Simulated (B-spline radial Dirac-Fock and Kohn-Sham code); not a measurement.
## Lα1 (L3-M5) energies across the elements Ta to Ra

Model: Dirac-Fock ΔSCF + Breit + QED. Program: an atomic code on a B-spline grid. Free neutral atoms. No correlation.

```csv
Z,element,energy (eV),wavelength (Å)
73,Ta,8145.7,1.5221
74,W,8396.8,1.4766
75,Re,8652.0,1.4330
76,Os,8911.1,1.3913
77,Ir,9174.2,1.3514
79,Au,9712.3,1.2766
80,Hg,9987.5,1.2414
81,Tl,10266.8,1.2076
82,Pb,10550.1,1.1752
83,Bi,10837.5,1.1440
84,Po,11129.1,1.1141
85,At,11424.8,1.0852
86,Rn,11724.6,1.0575
87,Fr,12028.6,1.0307
88,Ra,12336.8,1.0050
```

Q: How well does Moseley's law, √E linear in Z, describe these energies?

A: A straight-line fit gives √(E/eV) = 1.3876·(Z − 7.97). The slope squared is 0.1415 Ry, against 0.1389 Ry for a hydrogen-like ion. The residuals, fit less computed, are Ta -3.1, W -1.9, Re -0.8, Os +0.1, Ir +0.9, Au +2.2, Hg +2.4, Tl +2.5, Pb +2.3, Bi +1.9, Po +1.2, At +0.3, Rn -1.0, Fr -2.6, Ra -4.5 eV.
